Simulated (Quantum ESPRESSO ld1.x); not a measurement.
All-electron atom: the neptunium ion Np71+ in [Ar] 3d4.

Calculated with ld1.x of Quantum ESPRESSO 7.5: Dirac Kohn-Sham, LDA (Slater exchange, Perdew-Zunger correlation), spin-unpolarised, spherical densities, point nucleus; open shells are shared between the two j in proportion to 2j + 1.

Energy parts (hartree):
| part | energy |
|---|---|
| total | -23266.03 |
| kinetic | 29786.25 |
| electron-nucleus | -55432.80 |
| Hartree | 2643.09 |
| exchange-correlation | -262.57 |

Orbitals (lengths in bohr, moments of r in powers of bohr; r(90%) holds 90 % of the orbital's charge):
| orbital | occ. | eigenvalue (hartree) | r(90%) | <r^4> | <r> | <r^2> |
|---|---|---|---|---|---|---|
| 1s1/2 | 2 | -4574.37 | 0.0249 | 1.845e-07 | 0.01342 | 0.0002535 |
| 2s1/2 | 2 | -1020.34 | 0.0875 | 0.00002425 | 0.05528 | 0.003689 |
| 2p1/2 | 2 | -993.034 | 0.0757 | 0.00001380 | 0.04469 | 0.002534 |
| 2p3/2 | 4 | -842.965 | 0.0891 | 0.00002621 | 0.05488 | 0.003665 |
| 3s1/2 | 2 | -388.358 | 0.204 | 0.0007325 | 0.1387 | 0.02214 |
| 3p1/2 | 2 | -377.395 | 0.195 | 0.0006049 | 0.1296 | 0.01965 |
| 3p3/2 | 4 | -338.832 | 0.217 | 0.0009267 | 0.1457 | 0.02462 |
| 3d3/2 | 1.6 | -323.770 | 0.191 | 0.0005434 | 0.1243 | 0.01794 |
| 3d5/2 | 2.4 | -315.605 | 0.197 | 0.0006135 | 0.1290 | 0.01922 |
| 4s1/2 | 0 | -200.330 | 0.377 | 0.008901 | 0.2663 | 0.08017 |
| 4p1/2 | 0 | -195.564 | 0.372 | 0.008287 | 0.2592 | 0.07665 |
| 4p3/2 | 0 | -180.938 | 0.401 | 0.01131 | 0.2812 | 0.08994 |

The highest occupied level is 3d5/2 at -8588.1 eV. Summed over all electrons, <r^2> = 0.2845 bohr^2, which gives a Langevin (diamagnetic) susceptibility term of -0.225 x 10^-6 cm^3/mol.

The calculation behind this took 0.77 s on one thread (processor not recorded).
